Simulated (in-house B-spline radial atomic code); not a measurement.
Ionising Bh V (Bh4+) with different functionals

Computed with an all-electron radial atomic-structure program (B-spline basis): scalar-relativistic (spin-free X2C) Hamiltonian, Fermi nucleus of rms radius 5.97332 fm, spin-polarised at highest spin, spherical fractional occupations for the functionals, the average over the highest-spin determinants for Hartree-Fock. The ionisation energy is the difference of two self-consistent energies, [Rn] 5f14 6d3 → [Rn] 5f14 6d2, without Breit or QED terms; ε is the level of the shell that loses the electron (its least bound occupied spin orbital). There is no spin-orbit coupling in this Hamiltonian.

Hybrids are left out here: with spherical fractional occupations of an open shell their exact exchange keeps a self-interaction that integer-occupation calculations don't have.

| method | rung | ΔSCF (eV) | -ε(6d) (eV) |
| --- | --- | --- | --- |
| Hartree-Fock | Hartree-Fock | 47.90 | 48.37 |
| LDA VWN5 | LDA | 49.25 | 43.34 |
| LDA PW92 | LDA | 49.24 | 43.33 |
| LDA exchange-only | LDA | 48.00 | 42.14 |
| PBE | GGA | 48.96 | 43.08 |
| PBEsol | GGA | 49.03 | 43.15 |
| BLYP | GGA | 48.78 | 42.86 |
| RPBE | GGA | 48.87 | 43.00 |
| PW91 | GGA | 49.05 | 43.17 |
| BP86 | GGA | 49.06 | 43.17 |
| AM05 | GGA | 49.02 | 43.13 |
| OLYP | GGA | 48.98 | 43.09 |
| TPSS | meta-GGA | 48.84 | 42.98 |
| SCAN | meta-GGA | 49.31 | 43.42 |
| r2SCAN | meta-GGA | 49.03 | 43.22 |
| revTPSS | meta-GGA | 48.85 | 43.00 |

Q: How do they compare with the NIST value?

A: NIST lists 49.0 eV ± 0.5 (semi-empirical, ground level to ground level). Errors run from -1.10 to +0.31 eV; OLYP is closest (-0.02 eV), though others lie within the uncertainty of it, and part of that can be cancellation, since the calculations leave out spin-orbit coupling, Breit-QED terms, multiplet and fine-structure energies. Hartree-Fock also lacks correlation.

Run times: 16 timed runs behind this needed 0.56 to 1.3 s of wall time each (median 0.65 s), on one thread (processor not recorded).
